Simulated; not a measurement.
Reactions of CH$_{6}$BNSi (`[SiH3]C1BN1`).

Computed with an electronic-structure code on PBE0-D4/def2-TZVP structures; ΔE is electronic, products minus reactants. CCSD(T)/CBS is the MP2 limit (def2-TZVPP, def2-QZVPP) plus CCSD(T) − MP2 in def2-TZVPP, frozen cores. This one scheme is used for every species. DFT in def2-TZVPP. For Ge outer-core shells are correlated without core-valence functions, which leaves a few kJ/mol of doubt a bond. Scalar relativity is left out up to krypton. One conformer a species, not always the lowest.

| reaction | PBE0-D4 (kcal/mol) | ωB97M-V (kcal/mol) |
| --- | --- | --- |
| `[SiH3]C1BN1` + `C[SiH2]N` → `C[SiH2]N[SiH3]` + `B1CN1` | -13.7 | -14.5 |
| `[SiH3]C1BN1` + `[NH2][Ge][OH]` → `[NH2][Ge][O][SiH3]` + `B1CN1` | -24.5 | -26.0 |
| `[SiH3]C1BN1` + H₂ → `B1CN1` + SiH₄ | -6.3 | -6.4 |
| `[SiH3]C1BN1` + `O=COCO` → `O=C([SiH3])OCO` + `B1CN1` | 2.7 | 2.4 |
| `[SiH3]C1BN1` → `B[SiH2]N=C` | 15.8 | 14.6 |
| `[SiH3]C1BN1` → `[SiH3]N1BC1` | -16.7 | -17.6 |
| `[SiH3]C1BN1` + `OC1=CCO1` → `[SiH3]C1=CCO1` + `OC1BN1` | 6.4 | 5.8 |
| `[SiH3]C1BN1` + `[SiH3][N]1[CH2][AlH]1` → `[SiH3][SiH2][N]1[CH2][AlH]1` + `B1CN1` | -3.4 | 0.0 |
| `[SiH3]C1BN1` + NH₃ → `NC1BN1` + SiH₄ | 10.5 | 11.0 |

(1) Give the CCSD(T)/CBS values in the same order. (An estimate is asked.)

Largest T1 diagnostic: 0.015, for `O=C([SiH3])OCO`.

Results:

(1) The program gave: -14.7, -26.5, -5.9, 2.4, 11.9, -18.1, 4.3, -0.9, 11.8 kcal/mol.

Wall times of runs on species here (2 to 13 atoms): PBE0-D4/def2-TZVPP single point (19 runs), 0.05 to 6 s each; PBE0-D4/def2-TZVP vibrational analysis (16 runs), 0.15 s to 4.2 min each. They ran on 2 to 4 threads of various AMD EPYC, Arm Neoverse and Intel Xeon processors (where recorded). Some hosts were shared with other jobs. The program was a development build.
